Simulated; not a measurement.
Reaction (substitution at a C–Si bond): `C=C(Cl)[SiH2][AlH2]` + NH₃ → `C=C(N)Cl` + `[AlH2][SiH3]`

Gas-phase electronic energies from the program, PBE0-D4/def2-TZVP geometries. CBS: MP2 limit from def2 TZ/QZ plus the TZ coupled-cluster correction, frozen cores. This one scheme is used for every species. DFT in def2-TZVPP. One conformer a species, not always the lowest. Close contacts that the SMILES don't draw, and that count in the energies: Al···Cl 2.59 Å in `C=C(Cl)[SiH2][AlH2]`.

Task: Is it downhill or uphill in electronic energy at CCSD(T)/CBS, and by how much? (Best estimate.)

Result: the program gave: Uphill: ΔE = +61.9 kJ/mol.

Task: What do these levels give: PBE-D4, r2SCAN-D4, B2PLYP, PBE0, HF/def2-TZVPP, CCSD/def2-TZVPP? (An estimate is asked.)

Result: the program gave: PBE-D4 51.7, r2SCAN-D4 51.5, B2PLYP 47.3, PBE0 44.1, HF/def2-TZVPP 29.3, CCSD/def2-TZVPP 52.3 kJ/mol.

Largest T1 diagnostic among the species: 0.012.

The D4 term adds +11.5 kJ/mol with B3LYP and +6.3 kJ/mol with PBE0; it sums over pairs of atoms, weighted by their polarisabilities, and B3LYP, whose exchange is more repulsive, gets the larger term. In def2-TZVPP, CCSD(T) changes the Hartree–Fock value by +28.2 kJ/mol (the triples alone add +5.1 kJ/mol) and MP2 changes it by +31.4 kJ/mol.

B3LYP here is the variant with VWN-RPA as its local correlation; programs differ in this.

Wall times of runs on species here (4 to 11 atoms): PBE-D4/def2-TZVPP single point (4 runs), 1.1 to 2.8 s each on 2 to 4 threads; PBE0-D4/def2-TZVP vibrational analysis (3 runs), 7.5 to 98 s each on 2 threads. They ran on various AMD EPYC and Arm Neoverse processors (where recorded). Some hosts were shared with other jobs. The program was a development build.
